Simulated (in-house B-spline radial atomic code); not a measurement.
Mt⁷⁺: [Rn] 5f14 6d2

Method: Dirac-Kohn-Sham wB97X, spherical fractional occupations, Fermi nucleus of rms radius 6.01962 fm. Calculated with an all-electron radial atomic-structure program (B-spline basis).

Screening seen three ways: the hydrogenic charge with the same mean radius, Z_r = [3n² - l(l+1)]/(2<r>), the one with the same energy, Z_e = n√(-2ε), and Slater's rules. Values are occupation-weighted means over j. An effective charge above Z reflects the relativistic contraction of the inner shells.

```csv
shell,electrons,ε (eV),<r> (bohr),Z_r,Z_e,Slater
1s,2,-178040,0.01034,145.01,114.39,108.70
2s,2,-35803,0.04245,141.35,102.60,104.85
2p,6,-28634,0.04177,119.71,91.75,104.85
3s,2,-9598.1,0.1121,120.47,79.68,97.75
3p,6,-7638,0.1191,104.95,71.08,97.75
3d,10,-5920.9,0.112,93.76,62.58,87.85
4s,2,-2768.9,0.2407,99.71,57.06,81.25
4p,6,-2120.9,0.2644,86.98,49.94,81.25
4d,10,-1492.7,0.2771,75.80,41.90,69.85
4f,14,-966.87,0.2644,68.08,33.72,58.45
5s,2,-766.96,0.4798,78.16,37.54,51.35
5p,6,-549.49,0.5451,66.96,31.78,51.35
5d,10,-329.21,0.6266,55.06,24.59,37.85
6s,2,-207.23,0.9935,54.35,23.42,19.35
6p,6,-147.28,1.196,44.33,19.74,19.35
5f,14,-145.38,0.7687,40.98,16.34,26.45
6d,2,-83.015,1.562,32.65,14.82,8.65
```

The least bound orbital is 6d5/2 at -81.59 eV, and it is also the most diffuse (<r> = 1.587 bohr).

Spin-orbit splittings of the orbital energies (j = l + 1/2 above j = l - 1/2 when positive): 2p 9297 eV, 3p 2236 eV, 3d 395 eV, 4p 630.8 eV, 4d 105 eV, 4f 30.46 eV, 5p 176 eV, 5d 25.42 eV, 6p 36.54 eV, 5f 5.021 eV, 6d 3.552 eV.

For the 1s electron the small component carries 19.2 % of the norm, the zero-frequency Breit interaction raises the level by 948.1 eV, self-energy by 734.7 eV, and vacuum polarisation lowers it by 244.4 eV.

The density falls to 0.001 bohr⁻³ at 2.904 bohr; Σ<r²> = 36.793 bohr² gives, by the non-relativistic formula and without the paramagnetism of open shells, a Langevin diamagnetic susceptibility of -29.14×10⁻⁶ cm³/mol.

Caution: exact exchange at fractional occupations of open shells leaves self-interaction of up to several eV.

Run time: the calculation behind this needed 20 s (wall time) on one thread (processor not recorded).
